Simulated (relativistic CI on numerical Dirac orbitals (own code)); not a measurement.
## Cf5+: 5f valence photoemission

Computed with this model: Dirac-Coulomb-Breit CI, KLI orbitals optimised for each configuration, a model potential for QED, valence Slater integrals scaled by 0.8, multiplet model of photoemission in the sudden approximation; configurations [Rn] 5f7 → [Rn] 5f6; 300 K; Lorentzian 0.2 eV and Gaussian 0.3 eV FWHM. Energies are those of the free ion, without screening or charge transfer. The energies are binding energies and can lie tens of eV above those of solids. S is read from ⟨S²⟩ = S(S + 1).

Field parameters in Wybourne normalisation; cubic f-shell fields have B⁴₄ = √(5/14) B⁴₀ and B⁶₄ = −√(7/2) B⁶₀. The field is a parameter set, without covalency.

Computed curve for Oh, B40 = 8440, B60 = 2530 cm⁻¹, scaled to 100 at the maximum (points under 2 are left out and the grid is thinned):

```
Energy (eV)  Intensity
       72.0        2.8
       72.1        4.7
       72.2        7.3
       72.3        9.0
       72.4        8.5
       72.5        6.5
       72.6        5.0
       72.7        5.1
       72.8        7.0
       72.9       11.4
       73.0       17.6
       73.1       21.6
       73.2       20.2
       73.3       16.1
       73.4       14.4
       73.5       17.6
       73.6       24.8
       73.7       31.8
       73.8       33.8
       73.9       31.2
       74.0       30.4
       74.1       36.6
       74.2       46.5
       74.3       52.7
       74.4       55.6
       74.5       62.3
       74.6       74.1
       74.7       85.8
       74.8       94.7
       74.9      100.0
       75.0       96.1
       75.1       78.7
       75.2       53.9
       75.3       32.4
       75.4       20.0
       75.5       15.5
       75.6       15.8
       75.7       17.1
       75.8       16.1
       75.9       12.4
       76.0        8.2
       76.1        5.5
       76.2        4.1
       76.3        3.7
       76.4        3.8
       76.5        4.0
       76.6        4.2
       76.7        4.2
       76.8        4.2
       76.9        4.1
       77.0        3.8
       77.1        3.3
       77.2        2.6
       77.3        2.0
```

The ground state has S = 3.19, and the centroid lies at 74.57 eV.
